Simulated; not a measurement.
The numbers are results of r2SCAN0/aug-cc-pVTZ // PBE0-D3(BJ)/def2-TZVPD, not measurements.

Input:
```yaml
crystal:
  periodic: [false, false, false]
  atoms:
    - { symbol: B, position_ang: [1.962044, -0.407123, -0.158401] }
    - { symbol: B, position_ang: [0.477271, -0.040449, -0.068259] }
    - { symbol: Si, position_ang: [-1.430066, 0.334616, 0.096432] }
    - { symbol: H, position_ang: [2.754797, 0.290972, -0.762265] }
    - { symbol: H, position_ang: [2.418274, -1.404311, 0.365151] }
    - { symbol: H, position_ang: [-1.876605, 1.592498, 0.805677] }
    - { symbol: H, position_ang: [-2.025862, -0.781355, 0.911579] }
    - { symbol: H, position_ang: [-2.282703, 0.38181, -1.150728] }
basis:
  gaussian: { orbitals: aug-cc-pVTZ }
hamiltonian:
  xc: r2scan0
total_charge: -1
```

Output:

```
Functional definition: r2SCAN0
1144 factors; their error is unknown
mean field evaluation 1: about -9304.6987 eV, gradient 3.3e1 eV
mean field evaluation 2: about -9300.9771 eV, gradient 4.3e1 eV
mean field evaluation 4: about -9308.7918 eV, gradient 2.0e0 eV
mean field evaluation 8: about -9308.8075 eV, gradient 3.3e-2 eV
mean field evaluation 16: about -9308.8427 eV, gradient 6.7e-5 eV
mean field -9308.84265180 eV, -342.0936576935 hartree, gradient 6.7e-5 eV, S^2 0.000000; 0 other end points of the search recorded, 0 dependent functions left out
reference -9308.84268131 eV, -342.0936587780 hartree; 15, 15 occupied and 242, 242 virtual orbitals, 1144 factors
Total energy: -9308.84268131 eV, -342.0936587780 hartree
```
